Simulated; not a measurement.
Reaction (formal exchange of groups at a C–C bond): `CC([SiH3])BF` + `[CH3][SbH][SH]` → `[CH3][Sb]([CH3])[SH]` + `FBC[SiH3]`

Program: an electronic-structure code. Geometries: PBE0-D4/def2-TZVP. ΔE: electronic, gas phase. CCSD(T)/CBS is the MP2 limit (def2-TZVPP, def2-QZVPP) plus CCSD(T) − MP2 in def2-TZVPP, frozen cores. Functionals use def2-TZVPP. def2 core potentials past Kr. For Sb outer-core shells are correlated without core-valence functions, which leaves a few kJ/mol of doubt a bond. Each species was taken in one conformer, which may not be the lowest.

| level | ΔE (eV) |
| --- | --- |
| r2SCAN | -0.49 |
| CCSD/CBS(def2) | -0.52 |

Problem. What does CCSD(T)/CBS give? (Estimate.)

Solution. The program gave: -0.54 eV. The listed levels differ from it by 0.05, 0.02 eV.

Largest T1 diagnostic among the species: 0.012.

In def2-TZVPP, CCSD(T) changes the Hartree–Fock value by −0.04 eV (the triples alone add −0.01 eV) and MP2 changes it by −0.11 eV.

CCSD(T)/CBS has its own doubt, a few kJ/mol and more with outer-core shells, so smaller differences from it don't rank the levels.

Wall-clock times of runs on species here (8 to 13 atoms): PBE0-D4/def2-TZVPP single point (4 runs), 3.2 to 3.6 s each; PBE0-D4/def2-TZVP vibrational analysis (3 runs), 2.2 to 2.5 min each. They ran on 2 to 4 threads of Arm Neoverse V1 or Intel Xeon 6975P-C. The hosts were shared with other jobs. The program was a development build.
